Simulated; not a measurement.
Two members of one family (Series SiMe2X2), computed with an electronic-structure code in the gas phase. The two geometries come from different levels. Binding counts from free atoms in the multiplicity of their measured ground term, without zero-point energy. The structures are stationary points that may keep the symmetry of their start.

First: SiF2Me2 (singlet, charge 0, PBE0-D4/def2-SVP geometry).

Cartesian coordinates in Å:
```
Si 0.117 0.503 -0.394
F -0.807 1.819 -0.607
F 1.396 0.706 -1.372
C -0.827 -0.985 -0.953
H -1.719 -1.145 -0.326
H -0.204 -1.890 -0.897
H -1.161 -0.862 -1.995
C 0.707 0.468 1.359
H 1.356 -0.403 1.538
H -0.141 0.412 2.057
H 1.282 1.377 1.590
```

```csv
level,HOMO (eV),LUMO (eV),gap (eV),binding per atom (eV)
PBE-D4/def2-SVP,-7.46,0.60,8.06,4.20
r2SCAN-D4/def2-TZVP,-7.94,0.90,8.84,4.18
B3LYP-D4/6-31G,-8.91,1.36,10.27,3.89
PBE0-D4/def2-SVP,-8.99,1.42,10.41,4.14
PBE0-D4/def2-TZVP,-9.05,0.88,9.92,4.15
```

Second: Si(OH)2Me2 (singlet, charge 0, PBE-D4/def2-SVP geometry).

```xyz
13

Si   -0.312    0.066    0.150
O    -1.317    1.360   -0.263
H    -1.471    1.986    0.465
O    -1.001   -0.868    1.377
H    -1.847   -1.281    1.130
C     1.319    0.645    0.870
H     1.167    1.182    1.828
H     1.842    1.329    0.171
H     1.987   -0.216    1.076
C    -0.121   -0.899   -1.446
H     0.392   -0.290   -2.217
H    -1.109   -1.191   -1.859
H     0.471   -1.823   -1.284
```

What does the change do? Estimate second minus first.


```json
{"level": "PBE-D4/def2-SVP", "Δ HOMO (eV)": "0.93", "Δ LUMO (eV)": "-0.23", "Δ gap (eV)": "-1.16", "Δ binding per atom (eV)": "-0.12"}
{"level": "r2SCAN-D4/def2-TZVP", "Δ HOMO (eV)": "0.77", "Δ LUMO (eV)": "-0.41", "Δ gap (eV)": "-1.18", "Δ binding per atom (eV)": "-0.12"}
{"level": "B3LYP-D4/6-31G", "Δ HOMO (eV)": "0.93", "Δ LUMO (eV)": "-0.40", "Δ gap (eV)": "-1.32", "Δ binding per atom (eV)": "-0.11"}
{"level": "PBE0-D4/def2-SVP", "Δ HOMO (eV)": "0.83", "Δ LUMO (eV)": "-0.16", "Δ gap (eV)": "-0.98", "Δ binding per atom (eV)": "-0.12"}
{"level": "PBE0-D4/def2-TZVP", "Δ HOMO (eV)": "0.72", "Δ LUMO (eV)": "-0.26", "Δ gap (eV)": "-0.99", "Δ binding per atom (eV)": "-0.12"}
```

Timing: 19 timed runs behind this (inputs of 11 to 13 atoms) took 1.4 to 34 s of wall time each (median 6 s), on 2 to 4 threads of AMD EPYC 7R13 or Intel Xeon at 2.5 GHz. Among them: PBE-D4/def2-SVP single point (2 runs, 11 to 13 atoms), 1.4 to 2.9 s each on 2 to 4 threads; B3LYP-D4/6-31G single point (2 runs, 11 to 13 atoms), 1.4 to 3.4 s each on 2 to 4 threads; PBE-D4/def2-SVP relaxation (13 atoms), 10 s on 2 threads; PBE0-D4/def2-SVP relaxation (11 atoms), 24 s on 4 threads. Each time covers all that its run computed. The hosts were shared with other jobs. The program was a development build.
